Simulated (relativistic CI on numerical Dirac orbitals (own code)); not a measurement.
Calculated at this level of theory: Dirac-Coulomb-Breit CI, separate exchange-only KLI orbitals for each configuration, a model potential for QED, unscaled Slater integrals (own radial code, finite nucleus).

The strongest absorption lines from the ground level of an ion, among the configurations computed and to levels below about 6880 eV (vacuum wavelength in Å, gf): 2.5274 (0.14), 2.5401 (0.13), 2.5411 (0.11), 2.7907 (0.17), 2.7916 (0.3), 3.8787 (0.25), 11.451 (1.7), 61.429 (0.15).

Question: Which ion is it?
A. Ds⁸¹⁺
B. Ds⁸³⁺
C. Cm⁶⁷⁺
D. Lr⁷⁴⁺

Answer: A. Ds⁸¹⁺ has 29 electrons and the ground level 3d¹⁰4s ²S1/2; the strongest line goes to 3d¹⁰4p ²P°3/2. The pattern of lines fixes the number of electrons, and along that sequence the line energies rise steadily with the charge (about as its square where n changes within one kind of shell, about linearly where n is kept but much faster in heavy ions where fine structure, which grows about as Z⁴, sets the gap, and irregularly where shells cross), which fixes Z. Configurations outside the model, such as inner-shell arrays, can give stronger lines. At this charge energies of transitions that change n are usually good to better than 1 %, and those within a shell (Δn = 0) to a few per cent.

LS names give the leading component of a level, which can be under half, so a name can repeat, a term be missing and a line seem to break the LS rules.

Timing: the calculation behind this needed 0.91 s of wall time on one thread (processor not recorded).
